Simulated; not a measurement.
CH₆AlBClGa (`[CH3][Al]([GaH2])[BH]Cl`). Charge 0, multiplicity 1.

Cartesian coordinates in Å:
```
C -0.328 -0.616 -1.834
Al -0.107 0.025 0.010
Ga 1.178 -1.259 1.761
B -0.923 1.914 0.560
Cl 0.116 3.321 0.368
H 0.219 -1.535 -2.053
H -0.001 0.153 -2.542
H -1.388 -0.798 -2.040
H 2.729 -1.069 2.010
H 0.499 -2.311 2.730
H -1.994 2.173 1.030
```

(1) List the harmonic frequencies (cm⁻¹, unscaled) at PBE0-D4/def2-TZVP. (An estimate is asked.)

(2) Is this a minimum?

(3) Give the ideal-gas thermochemistry at 298.15 K and 1 bar (rigid rotor, harmonic oscillator; point group C1, symmetry number 1).

(4) And at 400, 500, 600, 800 and 1000 K?

Results:

(1) Computed: 32, 37, 64, 95, 118, 129, 186, 274, 329, 493, 523, 605, 614, 666, 718, 763, 817, 1024, 1207, 1435, 1442, 1905, 1911, 2596, 3033, 3105, 3137.

(2) Yes, all 27 modes are real.

(3) Zero-point energy 163.0 kJ/mol; H(298) − E = 192.1 kJ/mol; entropy 438.6 J/(mol·K), of which translation 172.2, rotation 125.7, vibration 140.6; G(298) − E = 61.3 kJ/mol. Modes under 100 cm⁻¹ are hindered rotations or soft bends, so the harmonic entropy is rough.

(4) 
```csv
T (K),H − E (kJ/mol),S (J/mol/K),G − E (kJ/mol)
400,207.2,482.1,14.4
500,223.7,518.8,-35.7
600,241.4,551.1,-89.2
800,279.8,606.1,-205.1
1000,321.2,652.2,-331.1
```

Wall times of runs on this molecule (11 atoms): PBE0-D4/def2-TZVP vibrational analysis, 3.8 min; PBE0-D4/def2-TZVP relaxation, 4.6 min. They ran on 4 threads of Arm Neoverse V1. The hosts were shared, so the times are rough. The program was a development build.
